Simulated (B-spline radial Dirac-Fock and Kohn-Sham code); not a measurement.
## Form factor and incoherent scattering function of Cm⁺

System: the Cm⁺ ion, configuration [Rn] 5f6 7s2 7p1 (an excited configuration).

The run's input, task.json:

```json
{"items": [{
  "Z": 96,
  "q": 1,
  "cfg": [[1, 0, 2], [2, 0, 2], [2, 1, 6], [3, 0, 2], [3, 1, 6], [3, 2, 10], [4, 0, 2], [4, 1, 6], [4, 2, 10], [4, 3, 14], [5, 0, 2], [5, 1, 6], [5, 2, 10], [5, 3, 6], [6, 0, 2], [6, 1, 6], [7, 0, 2], [7, 1, 1]],
  "A": 247,
  "rrms": 5.8153,
  "do": ["scatter"],
  "s": [0.0, 0.04, 0.05, 0.06, 0.08, 0.1, 0.13, 0.17, 0.22, 0.28, 0.36, 0.46, 0.6, 0.77, 0.98, 1.26, 1.63, 2.09, 2.69, 3.45, 4.44, 5.71, 7.34],
  "pz": [0, 0.1, 0.14, 0.21, 0.3, 0.43, 0.62, 0.89, 1.3, 1.8, 2.6, 3.8, 5.5, 7.9, 11.0, 16.0, 23.0, 34.0, 48.0, 70.0, 100.0],
  "hv_scatter": [1000, 5000, 10000, 17479.3, 20000, 30000, 50000, 500000]
}]}
```

Run with: `python xray_run.py task.json out`

Method: relativistic Hartree-Fock (Dirac-Fock) wave functions, averaged over the configuration. Computed with an atomic code on a B-spline grid. f₀ is the Fourier transform of the spherical electron density, S the Waller-Hartree incoherent function, and s = sin θ/λ. The electron scattering factor follows from the Mott-Bethe formula f_e = 0.023934 Å⁻¹·(Z − f₀)/s².

```csv
s (Å⁻¹),f₀,S,f_e (Å)
0,95.000,0.000,–
0.04,93.940,1.314,30.817
0.05,93.385,1.946,25.037
0.06,92.742,2.637,21.659
0.08,91.258,4.093,17.734
0.1,89.604,5.544,15.309
0.13,86.982,7.618,12.772
0.17,83.427,10.199,10.413
0.22,78.995,13.192,8.409
0.28,73.765,16.515,6.788
0.36,67.238,20.666,5.312
0.46,60.228,25.342,4.046
0.6,52.423,30.922,2.897
0.77,45.053,36.934,2.057
0.98,38.018,43.400,1.445
1.26,30.953,50.377,0.981
1.63,23.943,56.950,0.649
2.09,18.060,63.191,0.427
2.69,14.109,69.882,0.271
3.45,11.337,76.089,0.170
4.44,8.272,81.079,0.107
5.71,5.805,85.037,0.066
7.34,4.529,88.211,0.041
```

f₀ starts at the number of electrons, 95, and has fallen to half at s ≈ 0.71 Å⁻¹. The sum of ⟨r²⟩ over the electrons is 94.24 bohr². For an ion f_e diverges as s goes to zero, because of the net charge.
